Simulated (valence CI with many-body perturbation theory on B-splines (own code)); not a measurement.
# Mt XXXVIII: one-electron terms

Computed by configuration interaction combined with many-body perturbation theory (CI+MBPT): four valence electrons over a frozen Dirac-Fock core [Xe] 4f14, radial functions for each j: 7 s, 7 p, 8 d, 6 f, 4 g, 1 h, with the one-electron correlation potential Σ1, the two-electron term Σ2, the three-electron term Σ3, Breit, model QED; selected CI, second order for the rest, scaled by the run's own slope (own B-spline code, finite nucleus).

The last digits are not significant, and no measured levels were compared; by estimate large intervals hold to a few tenths of a per cent, small ones and those within an open d or f shell to about a per cent. Excitations out of the core, of the other parity, are not computed and may begin above about 123 eV (a cautious bound); beyond it only levels of the ground parity were kept, without lifetimes.

These are the spectroscopic orbitals of the CI (the correlating ones are not listed), shaped by the core and the other valence electrons. h is the expectation value of the core's Dirac-Fock operator, without the valence repulsion; Σ1 is computed up to l = 3 at one energy for each symmetry, that of its lowest orbital but kept below the first core excitation, so for empty shells it is not the orbital's own correlation shift; Breit and QED include the response of the core.

```tsv
Orbital	h (hartree)	Σ1 (cm⁻¹)	Breit (cm⁻¹)	QED (cm⁻¹)	⟨r⟩ (bohr)
6s1/2	-41.432	-16353	7973	5966	0.7758
7s1/2	-27.538	-6589	4272	3221	1.166
8s1/2	-19.681	-3499	2516	1935	1.634
6p1/2	-39.486	-16343	11960	1077	0.7941
7p1/2	-26.459	-6890	6573	601	1.192
8p1/2	-19.017	-3714	3854	367	1.671
6p3/2	-35.96	-10935	4870	1166	0.8777
7p3/2	-24.521	-5104	2800	675	1.290
8p3/2	-17.83	-2884	2069	421	1.785
5d3/2	-52.872	-21671	9470	-975	0.5401
6d3/2	-32.956	-10591	4395	-334	0.9070
7d3/2	-22.802	-5358	2491	-181	1.343
5d5/2	-51.556	-19582	5728	-381	0.5563
6d5/2	-32.32	-10482	2794	-81.3	0.9264
7d5/2	-22.44	-5341	1650	-39.5	1.366
5f5/2	-44.063	-38384	2374	-971	0.5768
6f5/2	-28.73	-11448	1331	-404	0.9746
5f7/2	-43.713	-32642	605	-711	0.5835
6f7/2	-28.546	-10882	461	-284	0.9819
5g7/2	-36.575		-410	-529	0.5944
5g9/2	-36.521		-1193	-459	0.5967
```

Among the shells of the start configuration 5d4, Σ1 is largest in size for 5d3/2, where it is 0.19 % of h.

Lowest root of each symmetry, sizes in configuration state functions:

| J | Parity | Roots | Reference | Variational | Second order | Change by selected CI (cm⁻¹) | Change by second order (cm⁻¹) |
| --- | --- | --- | --- | --- | --- | --- | --- |
| 0 | even | 6 | 64 | 7221 | 51980 | -4319 | -2 |
| 1 | even | 5 | 150 | 13244 | 108023 | -3381 | -4 |
| 2 | even | 9 | 231 | 19611 | 156155 | -3988 | -7 |
| 3 | even | 7 | 246 | 21608 | 212225 | -4071 | -7 |
| 4 | even | 8 | 241 | 22526 | 234381 | -3939 | -6 |
| 5 | even | 3 | 187 | 17979 | 191210 | -3319 | -9 |
| 6 | even | 2 | 138 | 10202 | 97997 | -3476 | -9 |
| 0 | odd | 1 | 22 | 7213 | 21860 | -10863 | -8 |
| 1 | odd | 2 | 63 | 12915 | 95925 | -13630 | -9 |
| 2 | odd | 4 | 89 | 20621 | 139847 | -8307 | -8 |
| 3 | odd | 4 | 94 | 23287 | 188218 | -8833 | -10 |
| 4 | odd | 4 | 83 | 23005 | 172151 | -8052 | -6 |
| 5 | odd | 3 | 62 | 20232 | 166014 | -8449 | -15 |
| 6 | odd | 2 | 38 | 15431 | 135522 | -6873 | -12 |
| 7 | odd | 1 | 19 | 11041 | 96606 | -7676 | -16 |
| 8 | odd | 1 | 7 | 8927 | 81795 | -7662 | -9 |

Cost: the run behind this needed 1.7 min of wall time on one thread of Intel Xeon at 2.3 GHz. The host was shared, so the time is rough.
